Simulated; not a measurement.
Program: an electronic-structure code. Geometries: PBE0-D4/def2-TZVP. ΔE: electronic, gas phase. CCSD(T)/CBS adds triple-zeta CCSD(T) − MP2 to the extrapolated MP2 energy (def2 sets, frozen cores). This one scheme is used for every species. DFT in def2-TZVPP. HSE06 is defined as in plane-wave codes. One conformer a species, not always the lowest.

Consider the formal hydrolysis of the Si–C bond: `CC[Si]Cl` + H₂O → `O[Si]Cl` + ethane.

CCSD(T)/CBS gives -38.0 kcal/mol.

Task: Another level gave -38.9 kcal/mol. Which?
A. HSE06/def2-TZVPP
B. B2PLYP/def2-TZVPP
C. BLYP-D4/def2-TZVPP
D. HSE06-D4/def2-TZVPP

Result: A. HSE06 -38.9, BLYP-D4 -40.1, HSE06-D4 -37.8, B2PLYP -41.5 kcal/mol.

Largest T1 diagnostic among the species: 0.014.

In def2-TZVPP, CCSD(T) changes the Hartree–Fock value by +4.6 kcal/mol (the triples alone add +0.5 kcal/mol) and MP2 changes it by +4.2 kcal/mol. Leaving LDA and LC-ωPBE aside and taking each functional with its dispersion term where it has one, the values, not all of them listed here, spread over 4.6 kcal/mol, from B2PLYP to revPBE-D4. LDA lies +0.9 kcal/mol from PBE without D4.

CCSD(T)/CBS has its own doubt, a few kJ/mol and more with outer-core shells, so smaller differences from it don't rank the levels.

Wall-clock times of runs on species here (3 to 9 atoms): revPBE-D4/def2-TZVPP single point (4 runs), 0.2 to 2.8 s each; PBE0-D4/def2-TZVPP single point (4 runs), 0.2 to 3.9 s each; CCSD(T)/def2-TZVPP single point (4 runs), 0.3 to 80 s each; PBE0-D4/def2-TZVP vibrational analysis (4 runs), 0.8 s to 2.5 min each. They ran on 2 threads (processor not recorded). The program was a development build.
